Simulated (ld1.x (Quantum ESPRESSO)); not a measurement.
# terbium: RRKJ pseudisation with LDA (PZ), scalar-relativistic reference atom.

- Element: terbium (Tb)
- Generator: ld1.x (Quantum ESPRESSO) 7.5
- Type: norm-conserving RRKJ (Kleinman–Bylander form)
- Functional: LDA (PZ)
- Relativity: scalar-relativistic
- Frozen core: [Kr] 4d10
- Valence charge: 19
- Reference configuration: 4f9 5s2 5p6 5d0 6s0 6p0 (charge +2)
- Partial waves: 5s (bound): rc 1.95 bohr; 5p (bound): rc 2.30 bohr; 4f (bound): rc 1.30 bohr; 5d (bound, empty): rc 1.90 bohr
- Local potential: the d channel
- Core correction: a·sin(br)/r model core inside 1.00 bohr

All-electron outer shells of the reference configuration (LDA (PZ), scalar-relativistic, ld1.x):

```tsv
shell	level (eV)	outermost node (bohr)	outermost maximum (bohr)
4p	-293.63	0.28	0.53
4d	-160.65	0.26	0.55
5s	-61.67	0.64	1.18
5p	-38.91	0.69	1.35
4f	-17.13	–	0.56
6s	-14.34	1.58	3.04
5d	-13.76	0.78	1.97
6p	-9.91	1.88	3.76
```

Calculated quality:

```json
{"Cutoffs needed": "180 Ry and 260 Ry (the cutoffs (Ry, on a coarse ladder) from which the occupation-weighted sum of valence levels, in a spherical-Bessel basis at the reference potential, stays within 10 and 1 mRy of its value at 400 Ry)", "Ghost test": "ghost state, extra bound levels that the all-electron valence spectrum of the same l lacks: s at -997.0 eV; a true bound ghost makes a file unfit for plane-wave use (spherical-Bessel basis up to 400 Ry, 20 bohr box)", "Configuration tests": "6 of 9 tests not solved or not reliable; not counted: 4f9 5s2 5p6 5d0 6s2 6p0 (spin-polarised) (solver errors, printed error -3428 eV); 4f9 5s2 5p6 5d0 6s2 6p0 (solver errors, printed error -3425 eV); 4f9 5s2 5p6 5d1 6s0 6p0 (solver errors, printed error -3413 eV); 3 more"}
```

Generation and tests took about 6.3 s on one core of a shared server CPU.
